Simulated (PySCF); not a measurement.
Isomers of C7H16N2.

All values: PBE0/pcSseg-1 (PySCF) at GFN2-xTB geometries, gas phase, one conformer each.

(1) Rank by the highest IAO charge on any atom, highest value first.
A. `[CH2:1]=[CH:2][N:3]([CH3:4])[NH:5][CH2:6][CH:7]([CH3:8])[CH3:9]` with C1–C2–N3–C4 -160°, C2–N3–N5–C6 92°, N3–N5–C6–C7 179°, N5–C6–C7–C8 -60°
B. `[CH3:1][CH:2]([CH3:3])[NH:4][N:5]1[CH2:6][CH2:7][CH2:8][CH2:9]1` with C1–C2–N4–N5 169°, C2–N4–N5–C6 -137°, N4–N5–C6–C7 -95°, N5–C6–C7–C8 -10°, C6–C7–C8–C9 -12°, C7–C8–C9–N5 31°
C. `[CH3:1]/[CH:2]=[N:3]\[N:4]([CH3:5])[C:6]([CH3:7])([CH3:8])[CH3:9]` with C2–N3–N4–C5 15°

(2) Rank by the lowest Hirshfeld charge on any atom, lowest value first.
A. `[CH3:1][CH:2]([CH3:3])[C@H:4]1[CH2:5][CH2:6][NH:7][N:8]1[CH3:9]` with C1–C2–C4–C5 -170°, C2–C4–C5–C6 123°, C4–C5–C6–N7 -22°, C5–C6–N7–N8 34°, C6–N7–N8–C9 92°
B. `[CH2:1]=[CH:2][N:3]([CH3:4])[NH:5][CH2:6][CH:7]([CH3:8])[CH3:9]` with C1–C2–N3–C4 -160°, C2–N3–N5–C6 92°, N3–N5–C6–C7 179°, N5–C6–C7–C8 -60°
C. `[CH3:1][C@H:2]1[CH2:3][CH2:4][CH2:5][N:6]([CH3:7])[N:8]1[CH3:9]` with C1–C2–C3–C4 -178°, C2–C3–C4–C5 -54°, C3–C4–C5–N6 54°, C4–C5–N6–C7 79°

(3) Rank by the lowest IAO charge on any atom, highest value first.
A. `[CH3:1]/[CH:2]=[N:3]\[N:4]([CH3:5])[C:6]([CH3:7])([CH3:8])[CH3:9]` with C2–N3–N4–C5 15°
B. `[CH3:1][CH2:2][CH2:3][N:4]([NH:5][CH3:6])[CH:7]1[CH2:8][CH2:9]1` with C1–C2–C3–N4 -179°, C2–C3–N4–N5 -65°, C3–N4–N5–C6 153°, C3–N4–C7–C8 -146°
C. `[CH2:1]=[CH:2][CH2:3][N:4]([NH:5][CH3:6])[CH:7]([CH3:8])[CH3:9]` with C1–C2–C3–N4 132°, C2–C3–N4–N5 -75°, C3–N4–N5–C6 92°, C3–N4–C7–C8 69°

## Answers

(1) A (+0.232 e), B (+0.211 e), C (+0.156 e).

(2) B (-0.175 e), A (-0.131 e), C (-0.120 e).

(3) B (-0.419 e), C (-0.441 e), A (-0.457 e).

All values together:

| SMILES | μ (D) | HOMO (eV) | LUMO (eV) | lowest IAO charge (e) | highest IAO charge (e) | lowest Hirshfeld charge (e) | highest Hirshfeld charge (e) |
| --- | --- | --- | --- | --- | --- | --- | --- |
| C[C@H]1CCCN(C)N1C | 1.15 | -5.77 | 1.39 | -0.422 (C) | +0.161 (H) | -0.120 (C) | +0.043 (H) |
| CCN1NCCC[C@H]1C | 1.47 | -6.02 | 1.53 | -0.420 (C) | +0.203 (H) | -0.125 (C) | +0.090 (H) |
| CC(C)=NNC(C)(C)C | 1.71 | -5.83 | 0.85 | -0.464 (C) | +0.218 (H) | -0.131 (C) | +0.101 (H) |
| CC(C)[C@H]1CCNN1C | 1.47 | -6.23 | 1.24 | -0.420 (C) | +0.246 (H) | -0.131 (N) | +0.104 (H) |
| C=CCN(NC)C(C)C | 1.01 | -6.18 | 0.30 | -0.441 (C) | +0.218 (H) | -0.132 (C) | +0.098 (H) |
| CCCN1NCC[C@H]1C | 1.71 | -6.06 | 1.27 | -0.419 (C) | +0.247 (H) | -0.128 (C) | +0.105 (H) |
| C=CN(C)NCC(C)C | 0.51 | -5.60 | 0.98 | -0.442 (C) | +0.232 (H) | -0.175 (C) | +0.101 (H) |
| CCCNN1CCCC1 | 1.59 | -6.24 | 1.26 | -0.418 (C) | +0.209 (H) | -0.125 (C) | +0.093 (H) |
| C/C=N/N(C)CC(C)C | 1.76 | -5.63 | 0.93 | -0.426 (C) | +0.157 (H) | -0.126 (C) | +0.053 (H) |
| C/C=N\N(C)C(C)(C)C | 1.78 | -5.49 | 0.94 | -0.457 (C) | +0.156 (H) | -0.131 (C) | +0.070 (C) |
| CC(C)NN1CCCC1 | 1.17 | -6.07 | 1.18 | -0.439 (C) | +0.211 (H) | -0.131 (C) | +0.095 (H) |
| CCCN(NC)C1CC1 | 1.33 | -6.36 | 1.53 | -0.419 (C) | +0.213 (H) | -0.119 (C) | +0.096 (H) |

Conformers: `[CH3:1][C@H:2]1[CH2:3][CH2:4][CH2:5][N:6]([CH3:7])[N:8]1[CH3:9]` with C1–C2–C3–C4 -178°, C2–C3–C4–C5 -54°, C3–C4–C5–N6 54°, C4–C5–N6–C7 79°; `[CH3:1][CH2:2][N:3]1[NH:4][CH2:5][CH2:6][CH2:7][C@H:8]1[CH3:9]` with C1–C2–N3–N4 -131°, C2–N3–N4–C5 166°, N3–N4–C5–C6 61°, N4–C5–C6–C7 -54°, C5–C6–C7–C8 52°; `[CH3:1][C:2]([CH3:3])=[N:4][NH:5][C:6]([CH3:7])([CH3:8])[CH3:9]` with C2–N4–N5–C6 158°; `[CH3:1][CH:2]([CH3:3])[C@H:4]1[CH2:5][CH2:6][NH:7][N:8]1[CH3:9]` with C1–C2–C4–C5 -170°, C2–C4–C5–C6 123°, C4–C5–C6–N7 -22°, C5–C6–N7–N8 34°, C6–N7–N8–C9 92°; `[CH2:1]=[CH:2][CH2:3][N:4]([NH:5][CH3:6])[CH:7]([CH3:8])[CH3:9]` with C1–C2–C3–N4 132°, C2–C3–N4–N5 -75°, C3–N4–N5–C6 92°, C3–N4–C7–C8 69°; `[CH3:1][CH2:2][CH2:3][N:4]1[NH:5][CH2:6][CH2:7][C@H:8]1[CH3:9]` with C1–C2–C3–N4 -65°, C2–C3–N4–N5 -67°, C3–N4–N5–C6 -102°, N4–N5–C6–C7 -36°, N5–C6–C7–C8 33°, C6–C7–C8–C9 -139°; `[CH2:1]=[CH:2][N:3]([CH3:4])[NH:5][CH2:6][CH:7]([CH3:8])[CH3:9]` with C1–C2–N3–C4 -160°, C2–N3–N5–C6 92°, N3–N5–C6–C7 179°, N5–C6–C7–C8 -60°; `[CH3:1][CH2:2][CH2:3][NH:4][N:5]1[CH2:6][CH2:7][CH2:8][CH2:9]1` with C1–C2–C3–N4 -65°, C2–C3–N4–N5 -66°, C3–N4–N5–C6 -82°, N4–N5–C6–C7 -151°, N5–C6–C7–C8 0°, C6–C7–C8–C9 24°, C7–C8–C9–N5 -39°; `[CH3:1]/[CH:2]=[N:3]/[N:4]([CH3:5])[CH2:6][CH:7]([CH3:8])[CH3:9]` with C2–N3–N4–C5 -9°, N3–N4–C6–C7 91°, N4–C6–C7–C8 173°; `[CH3:1]/[CH:2]=[N:3]\[N:4]([CH3:5])[C:6]([CH3:7])([CH3:8])[CH3:9]` with C2–N3–N4–C5 15°; `[CH3:1][CH:2]([CH3:3])[NH:4][N:5]1[CH2:6][CH2:7][CH2:8][CH2:9]1` with C1–C2–N4–N5 169°, C2–N4–N5–C6 -137°, N4–N5–C6–C7 -95°, N5–C6–C7–C8 -10°, C6–C7–C8–C9 -12°, C7–C8–C9–N5 31°; `[CH3:1][CH2:2][CH2:3][N:4]([NH:5][CH3:6])[CH:7]1[CH2:8][CH2:9]1` with C1–C2–C3–N4 -179°, C2–C3–N4–N5 -65°, C3–N4–N5–C6 153°, C3–N4–C7–C8 -146°.

Cost: 12 timed runs behind this (PBE0/pcSseg-1 NMR shielding; inputs of 25 atoms) took 34 s to 2.5 min of wall time each (median 58 s), on one thread of Arm Neoverse V1 or Arm Neoverse V2 (where recorded). Some hosts were shared, so the times are rough.
